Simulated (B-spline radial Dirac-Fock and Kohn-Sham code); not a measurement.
Method: Dirac-Fock ΔSCF + Breit + QED. Computed with a radial atomic solver. Free atoms and ions in their tabulated ground configurations, energies from the vacuum level.

Question: Order these levels by binding energy, lowest first.
A. W²⁺ 4s
B. Th 4p1/2
C. Mn 2p3/2
D. Pr³⁺ 3p3/2
E. Lr⁶⁺ 5p1/2
F. Cu 2s

Answer: E (525.6 eV), A (626.8 eV), C (653.8 eV), F (1106.3 eV), B (1186.1 eV), D (1281.1 eV).

Question: Order these levels by binding energy, lowest first.
A. Tc³⁺ 4d
B. Sn 4d5/2
C. Pb⁺ 5d5/2
D. Md⁴⁺ 5f
E. Ra 6p1/2
F. No²⁺ 5f7/2

Answer: F (23.88 eV), E (24.78 eV), B (31.22 eV), C (33.60 eV), A (40.61 eV), D (58.57 eV).

Question: Order these levels by binding energy, lowest first.
A. Es³⁺ 5p1/2
B. Te³⁺ 3p3/2
C. Bi 4s
D. Ta⁴⁺ 4p1/2
E. Rn²⁺ 4p3/2
F. N⁶⁺ 1s

Answer: A (394.7 eV), D (523.6 eV), F (667.1 eV), E (825.3 eV), B (864.0 eV), C (953.9 eV).

Question: Order these levels by binding energy, lowest first.
A. Am⁷⁺ 4s
B. Se⁵⁺ 2p1/2
C. Pb²⁺ 3d5/2
D. Zr⁶⁺ 2p1/2
E. Po⁺ 3d3/2
F. Sm⁴⁺ 3p3/2

Answer: F (1486.2 eV), B (1558.8 eV), A (1739.0 eV), D (2407.8 eV), C (2510.0 eV), E (2812.3 eV).
